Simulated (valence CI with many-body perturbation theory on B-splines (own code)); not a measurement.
## Mc³³⁺: M1 decay

Level of theory: configuration interaction combined with many-body perturbation theory (CI+MBPT): four valence electrons over a frozen Dirac-Fock core [Xe] 4f14 5d10, a basis of 8 s, 8 p, 9 d, 9 f, 6 g, 3 h, 2 i functions for each j, with the one-electron correlation potential Σ1, the two-electron term Σ2, the three-electron term Σ3, Breit, model QED; selected CI, second order for the rest, scaled by the run's own slope (own B-spline code, finite nucleus).

No measured spectrum was set against this ion. As an estimate, large intervals hold to a few tenths of a per cent, small ones and those within an open d or f shell to about a per cent. Core correlation moves these levels by up to 15000 cm⁻¹, and in measured spectra 5 to 20 % of such shifts remained as error; rates that hang on mixing are uncertain with them. The start configuration was taken from a lighter ion of the sequence.

Lines 51 to 100 of 120 in falling wavelength, among levels below 231250 cm⁻¹, chosen from the decays that carry over 1 % of a level's rate. Wavelengths and rates use the calculated energies. S is in atomic units (e²a₀⁴ for E2 and M2, e²a₀⁶ for E3), for M1 in squared Bohr magnetons. Weak lines are less certain than strong ones. Lines between different terms over intervals too small for the method are left out, as are lines whose strength nearly cancels.

Levels are named by their leading jj configuration (3d3/2^4 stands for four electrons in 3d with j = 3/2), which in mixed levels can hold well under half, so a name can repeat and another be missing. Letters in brackets count levels of one name in rising energy.

```tsv
λ vac (Å)	Upper	Lower	Type	A (s⁻¹)	S (a.u.)
1381	(5f5/2^3 5f7/2) J=3 [c]	(5f5/2^3 5f7/2) J=4 [a]	M1	3.25e+01	2.22e-02
1380	(5f5/2^2 5f7/2^2) J=4 [b]	(5f5/2^3 5f7/2) J=5 [b]	M1	8.75e+02	7.68e-01
1380	(5f5/2^3 5f7/2) J=2 [a]	(5f5/2^4) J=2	M1	5.18e+03	2.52e+00
1375	(5f5/2^2 5f7/2^2) J=4 [a]	(5f5/2^3 5f7/2) J=3 [b]	M1	3.45e+02	3.00e-01
1372	(5f5/2^2 5f7/2^2) J=7 [a]	(5f5/2^3 5f7/2) J=6 [a]	M1	7.51e+03	1.08e+01
1366	(5f5/2^3 5f7/2) J=4 [c]	(5f5/2^3 5f7/2) J=5 [a]	M1	3.12e+01	2.65e-02
1344	(5f5/2^2 5f7/2^2) J=8 [a]	(5f5/2^3 5f7/2) J=7	M1	3.43e+03	5.26e+00
1335	(5f5/2^3 5f7/2) J=3 [b]	(5f5/2^4) J=2	M1	1.16e+04	7.14e+00
1326	(5f5/2^2 5f7/2^2) J=1	(5f5/2^3 5f7/2) J=2 [b]	M1	6.06e+03	1.57e+00
1316	(5f5/2^2 5f7/2^2) J=2 [a]	(5f5/2^3 5f7/2) J=3 [b]	M1	4.16e+03	1.76e+00
1315	(5f5/2^2 5f7/2^2) J=4 [a]	(5f5/2^3 5f7/2) J=3 [a]	M1	5.31e+03	4.03e+00
1306	(5f5/2^2 5f7/2^2) J=5 [b]	(5f5/2^3 5f7/2) J=5 [b]	M1	4.28e+03	3.89e+00
1299	(5f5/2^2 5f7/2^2) J=2 [b]	(5f5/2^3 5f7/2) J=2 [b]	M1	9.04e+03	3.67e+00
1297	(5f5/2^3 5f7/2) J=6 [b]	(5f5/2^3 5f7/2) J=5 [a]	M1	1.07e+03	1.12e+00
1287	(5f5/2^2 5f7/2^2) J=3 [a]	(5f5/2^3 5f7/2) J=3 [b]	M1	4.37e+02	2.42e-01
1281	(5f5/2^2 5f7/2^2) J=6 [b]	(5f5/2^3 5f7/2) J=5 [b]	M1	3.23e+03	3.27e+00
1261	(5f5/2^2 5f7/2^2) J=2 [a]	(5f5/2^3 5f7/2) J=3 [a]	M1	3.15e+03	1.17e+00
1247	(5f5/2^2 5f7/2^2) J=3 [a]	(5f5/2^3 5f7/2) J=2 [a]	M1	9.94e+03	5.00e+00
1238	(5f5/2^2 5f7/2^2) J=4 [c]	(5f5/2^3 5f7/2) J=5 [b]	M1	2.56e+02	1.62e-01
1234	(5f5/2^2 5f7/2^2) J=3 [a]	(5f5/2^3 5f7/2) J=3 [a]	M1	5.37e+03	2.62e+00
1227	(5f5/2^2 5f7/2^2) J=5 [a]	(5f5/2^3 5f7/2) J=6 [a]	M1	5.47e+02	4.12e-01
1226	(5f5/2^3 5f7/2) J=2 [b]	(5f5/2^4) J=2	M1	1.97e+03	6.71e-01
1223	(5f5/2^3 5f7/2) J=4 [a]	(5f5/2^4) J=4	M1	9.57e+03	5.85e+00
1211	(5f5/2^2 5f7/2^2) J=6 [a]	(5f5/2^3 5f7/2) J=5 [a]	M1	2.01e+04	1.72e+01
1195	(5f5/2^2 5f7/2^2) J=2 [b]	(5f5/2^3 5f7/2) J=3 [b]	M1	1.51e+03	4.78e-01
1180	(5f5/2^3 5f7/2) J=5 [c]	(5f5/2^3 5f7/2) J=5 [a]	M1	1.88e+02	1.26e-01
1169	(5f5/2^2 5f7/2^2) J=2 [c]	(5f5/2^3 5f7/2) J=2 [b]	M1	1.41e+03	4.19e-01
1161	(5f5/2^2 5f7/2^2) J=2 [b]	(5f5/2^3 5f7/2) J=2 [a]	M1	4.58e+03	1.33e+00
1156	(5f5/2^2 5f7/2^2) J=9	(5f5/2^3 5f7/2) J=8	M1	8.23e+03	8.96e+00
1154	(5f5/2^2 5f7/2^2) J=2 [a]	(5f5/2^3 5f7/2) J=1 [a]	M1	1.20e+04	3.44e+00
1146	(5f5/2^2 5f7/2^2) J=4 [a]	(5f5/2^3 5f7/2) J=4 [a]	M1	1.35e+04	6.78e+00
1137	(5f5/2^2 5f7/2^2) J=4 [b]	(5f5/2^3 5f7/2) J=3 [b]	M1	4.65e+03	2.28e+00
1119	(5f5/2^2 5f7/2^2) J=5 [a]	(5f5/2^3 5f7/2) J=4 [a]	M1	1.09e+04	6.25e+00
1106	(5f5/2^2 5f7/2^2) J=3 [b]	(5f5/2^3 5f7/2) J=2 [b]	M1	1.50e+03	5.28e-01
1096	(5f5/2^2 5f7/2^2) J=4 [b]	(5f5/2^3 5f7/2) J=3 [a]	M1	3.00e+03	1.32e+00
1095	(5f5/2^2 5f7/2^2) J=8 [b]	(5f5/2^3 5f7/2) J=7	M1	4.10e+03	3.40e+00
1085	(5f5/2^2 5f7/2^2) J=2 [c]	(5f5/2^3 5f7/2) J=3 [b]	M1	3.31e+03	7.83e-01
1084	(5f5/2^2 5f7/2^2) J=3 [a]	(5f5/2^3 5f7/2) J=4 [a]	M1	6.69e+02	2.21e-01
1078	(5f5/2^2 5f7/2^2) J=1	(5f5/2^3 5f7/2) J=1 [a]	M1	6.56e+03	9.16e-01
1076	(5f5/2^3 5f7/2) J=3 [a]	(5f5/2^4) J=4	M1	3.39e+03	1.10e+00
1057	(5f5/2^2 5f7/2^2) J=2 [c]	(5f5/2^3 5f7/2) J=2 [a]	M1	5.38e+03	1.18e+00
1047	(5f5/2^2 5f7/2^2) J=2 [c]	(5f5/2^3 5f7/2) J=3 [a]	M1	5.49e+03	1.17e+00
1043	(5f5/2^2 5f7/2^2) J=6 [b]	(5f5/2^3 5f7/2) J=7	M1	1.84e+02	1.00e-01
1039	(5f5/2^3 5f7/2) J=3 [b]	(5f5/2^4) J=4	M1	6.73e+02	1.96e-01
1038	(5f5/2^2 5f7/2^2) J=4 [c]	(5f5/2^3 5f7/2) J=3 [b]	M1	1.24e+04	4.65e+00
1030	(5f5/2^2 5f7/2^2) J=3 [b]	(5f5/2^3 5f7/2) J=3 [b]	M1	1.37e+03	3.87e-01
1013	(5f5/2^2 5f7/2^2) J=5 [b]	(5f5/2^3 5f7/2) J=6 [a]	M1	3.31e+03	1.40e+00
1005	(5f5/2^2 5f7/2^2) J=3 [b]	(5f5/2^3 5f7/2) J=2 [a]	M1	1.61e+03	4.24e-01
1004	(5f5/2^2 5f7/2^2) J=4 [c]	(5f5/2^3 5f7/2) J=3 [a]	M1	8.45e+02	2.85e-01
997.9	(5f5/2^2 5f7/2^2) J=4 [a]	(5f5/2^3 5f7/2) J=5 [a]	M1	4.32e+03	1.43e+00
```

Cost: the run behind this took 7.1 min (wall time) on one thread of Intel Xeon at 2.3 GHz. The host was shared with other jobs, which can slow a run.
